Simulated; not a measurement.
Correlation energies from several functionals, in hartree. Species: Eu2+ [Xe] 4f7; Lr3+ [Rn] 5f14; Si3+ [Ne] 3s1; Li2+ 1s1. Method: non-relativistic Kohn-Sham, exchange-only PBE, spin-polarised, spherical densities, point nucleus; computed with a radial shooting solver on a logarithmic mesh with Libxc functionals. Every spin shell is full or empty, so the densities are truly spherical. Functionals are evaluated on that one density, not self-consistently.

functional,Eu2+,Lr3+,Si3+,Li2+
PW92,-6.1102,-10.978,-0.90798,-0.034127
VWN5,-6.1365,-11.021,-0.91266,-0.034063
LYP,-3.2027,-5.6292,-0.45508,0
P86,-3.9363,-7.3981,-0.45247,0.0044898
PW91,-3.7594,-7.0778,-0.44506,-0.0076768
OP (B88),-3.1263,-5.5623,-0.44253,0
TPSS,-3.4888,-6.6139,-0.40139,0
r2SCAN,-3.5342,-6.6775,-0.40188,0

Cost: 4 timed runs behind this took 0.09 to 0.51 s of wall time each, on one thread (processor not recorded).
